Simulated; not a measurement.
**Match the barriers**

Saddle point of C$_{2}$H$_{10}$OSi, closed shell (C₂H₈OSi (CC[SiH2]O) + H₂ → SiH₄O ([OH][SiH3]) + C₂H₆ (CC); bonds formed: Si1–H8, C2–H7; bonds broken: Si1–C2, H7–H8), PBE0-D4/def2-TZVP structure:

```
14
angstrom
Si -0.6750 0.4521 0.9034
C 0.6280 -0.7095 -0.3722
C 0.7404 0.1109 -1.6437
H -1.7354 0.1580 -0.1345
H -0.2239 1.8350 0.6230
O -1.5604 0.0550 2.2433
H 0.7757 -0.2460 0.9337
H 0.6413 0.2211 1.9324
H 1.6131 -1.1275 -0.1072
H -0.0349 -1.5732 -0.4727
H 1.4318 0.9458 -1.5141
H 1.1038 -0.4952 -2.4786
H -0.2310 0.5224 -1.9310
H -2.4736 -0.1488 2.0183
```

Computed with an electronic-structure code (basis: def2-TZVPP, with def2-QZVPP for the basis limit); correlated methods freeze the cores. Extrapolation: Hartree–Fock as exp(−7.88 √X), correlation as X^−2.97. Four methods, as single points on the PBE0-D4 structures, gave these electronic barriers from the start structure: 2.087, 2.655, 2.930, 3.661 eV.

**Question.** The methods were, in alphabetical order, CCSD(T), HF, PBE0-D4, SPW92. Which gave which? (A judgement: the text doesn't fix the answer.)

**Answer.** Computed: SPW92 2.087; PBE0-D4 2.655; CCSD(T) 2.930; HF 3.661 eV. For comparison, CCSD(T) at an estimated basis limit (MP2 extrapolated from triple and quadruple zeta, plus CCSD(T) − MP2 in triple zeta) gives 2.907 eV.

The T1 diagnostic stays at or below 0.012.

Labels in which every atom is bracketed show which atoms are joined, not bond orders.

For scale, one of the runs: CCSD(T)/def2-TZVPP, 275 basis functions, launched by `dft run in.yaml --threads 8 --pin off --events-out ev --progress --plain --max-ram 19148MiB`. The run took 69 s on 8 CPU threads of an AMD EPYC 7R43 (shared host), with 7.5 GiB of host memory at its peak.
